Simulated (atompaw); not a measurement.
**Logarithmic derivatives: Fr, PAW (atompaw)**

| Property | Result |
| --- | --- |
| Element | francium (Fr) |
| Generator | atompaw 4.2.0.5 |
| Type | PAW |
| Functional | PBEsol |
| Relativity | scalar-relativistic |
| Frozen core | [Xe] 4f14 5d10 |
| Valence charge | 9 |
| Reference configuration | 6s2 6p6 7s1 7p0 |
| Partial waves | 6s (bound): rc 1.90 bohr; 7s (bound): rc 2.40 bohr; 6p (bound): rc 2.20 bohr; 7p (bound, empty): rc 3.00 bohr; 6d channel at 0.5 Ry: rc 3.00 bohr; 6d channel at 0.8 Ry: rc 3.00 bohr |
| Local potential | ultrasoft scheme with l = 3 at 0 Ry, radius 2.70 bohr |
| Core correction | smooth core density matched at 3.00 bohr |
| Augmentation charge | besselshape compensation charge, radius 2.70 bohr; PAW radius 3.00 bohr; waves and projectors: custom polynom vanderbiltortho |

The phase is arctan(r·u′/u) with u = r·R(r), unwrapped; energies in Ry, scanned from -4 to 5 Ry. A pole is an energy at which the radial function vanishes at the test radius. The pseudo phase is shifted by a multiple of π to meet the all-electron one at the reference energy, and phase errors are pseudo minus all-electron; the curves can meet again beyond the range given. Levels narrower than the energy grid can be missing from the lists of poles.

```csv
channel,radius (bohr),reference energy (Ry),"poles, all-electron","poles, pseudo",unbroken range about the reference energy with phases within 0.05 rad,phase error 1 Ry above the reference energy (rad)
s,3.00,-0.16,"-1.89, 3.95","-1.89, 1.56, 4.34",below 0.7,-0.105
p,3.00,-0.04,-0.31,"-0.31, 3.50",below 1.7,-0.002
d,3.00,0.50,1.87,1.87,below 3.7,-0.000
```

Phases in the p channel:

```tsv
E (Ry)	all-electron	pseudo
-4.00	1.381	1.380
-3.52	1.362	1.362
-3.04	1.337	1.336
-2.56	1.298	1.297
-2.08	1.226	1.225
-1.60	1.033	1.032
-1.12	-0.264	-0.264
-0.64	-1.420	-1.420
-0.16	-1.610	-1.610
0.32	-1.704	-1.704
0.80	-1.786	-1.787
1.28	-1.897	-1.905
1.76	-2.115	-2.169
2.24	-2.776	-3.240
2.72	-3.929	-4.321
3.20	-4.354	-4.606
3.68	-4.509	-4.779
4.16	-4.588	-5.096
4.64	-4.639	-6.925
```

Time and hardware: the atompaw run behind this took 27 s of wall time on one thread (processor not recorded).
